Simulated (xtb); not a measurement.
Cl2Ni (SMILES [Cl][Ni][Cl]), triplet, from a rough starting geometry (GFN-xTB shapes and energies of metal compounds can be far from the true ones).

Here is a job for xtb.
```
$ xtb mol.xyz --gfn 2 --uhf 2 --opt vtight --json

# file mol.xyz
3

Ni     0.04488366     0.00134708     0.10173710
Cl     1.34667932     0.35771322    -1.31653148
Cl    -1.33151146    -0.34413805     1.30282914
```

Problem. Give the dipole moment at the level GFN2-xTB run with xtb.

Solution. 0.00 D

Problem. What is the computed total energy at the end of the optimisation (GFN2-xTB)?

Solution. -13.8896 Eh
